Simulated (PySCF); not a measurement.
**Peak assignment**

Geometry:
```tsv
atom	x (Å)	y (Å)	z (Å)
C1	3.423	0.609	0.917
C2	2.132	0.403	0.672
C3	1.636	-0.443	-0.385
C4	0.335	-0.641	-0.629
O5	-0.643	-0.074	0.118
C6	-1.969	-0.276	-0.324
C7	-2.912	0.271	0.736
H8	3.755	1.251	1.714
H9	4.191	0.139	0.325
H10	1.374	0.882	1.276
H11	2.358	-0.942	-1.014
H12	0.006	-1.282	-1.441
H13	-2.126	0.247	-1.279
H14	-2.154	-1.348	-0.486
H15	-2.754	-0.251	1.675
H16	-2.717	1.329	0.890
H17	-3.943	0.138	0.421
```

In vacuum, averaged over atoms made equivalent by symmetry, fast rotation or ring inversion, a single conformation, relativity neglected. GFN2-xTB structure; shieldings: GIAO PBE0/pcSseg-1; PySCF 2.14.

δ = σ(ref) − σ, references computed at the same level: TMS for 13C (186.93 ppm), 1H (31.72 ppm).

Q: Assign these signals to the numbered atoms. 13C{1H} NMR (computed): δ 153.4 (CH), 138.5 (CH), 117.5 (CH2), 114.9 (CH), 70.5 (CH2), 17.6 (CH3).

A: 
| δ (ppm) | atoms | environment | reason |
| --- | --- | --- | --- |
| 153.4 | C4 | alkene carbon bearing oxygen | an sp2 carbon further deshielded by the attached heteroatom |
| 138.5 | C2 | alkene CH | the olefinic region |
| 117.5 | C1 | terminal =CH2 carbon | the olefinic region |
| 114.9 | C3 | β carbon of an enol-ether or enamine type C=C | the O or N lone pair pushes π density onto this β carbon and shields it |
| 70.5 | C6 | sp3 CH2 bonded to O | the inductive effect lowers its shielding |
| 17.6 | C7 | methyl carbon | aliphatic region, no heteroatom directly attached |

Q: Assign these signals to the numbered atoms. 1H NMR (500 MHz, computed): δ 7.14 (m, 1H), 6.16 (d, 1H), 5.30 (m, 1H), 5.19 (m, 1H), 5.14 (m, 1H), 3.93 (q, 2H), 1.40 (t, 3H).

A: 
```tsv
δ (ppm)	atoms	environment	reason
7.14	H10	hydrogen on an alkene CH	attached to an sp2 carbon and in the plane of the double bond
6.16	H12	hydrogen on an alkene carbon bearing oxygen	a vinylic proton, deshielded by the sp2 carbon and the C=C anisotropy
5.30	H11	hydrogen on a β carbon of an enol-ether or enamine type C=C	olefinic region
5.19	H9	hydrogen on a terminal =CH2 carbon	a vinylic proton, deshielded by the sp2 carbon and the C=C anisotropy
5.14	H8	hydrogen on a terminal =CH2 carbon	–
3.93	H13/H14	hydrogen on an sp3 CH2 bonded to O	its carbon carries O, an electronegative neighbour
1.40	H15/H16/H17	hydrogen on a methyl carbon	–
```

H11 and H9; H9 and H8 lie closer than the usual error of such a calculation, so a measured spectrum could show them in the other order.

Shifts are as computed. Against solution values, carbons near 30 ppm lie about +3 ppm off and those near 130 ppm about +5 ppm. Of 1211 compounds with measured shifts, 218 miss one by over three times the rms of a fit or turn the order of signals round; such compounds aren't used in these exercises. No couplings were computed; multiplicities are counted from neighbouring protons, with m where these are inequivalent, close in shift, in a saturated or five-membered ring or joined by F or P, and br s for small geminal =CH2 splittings.

Run time: the PBE0/pcSseg-1 NMR shielding run behind this (17 atoms in its input) took 59 s of wall time on one thread (processor not recorded).
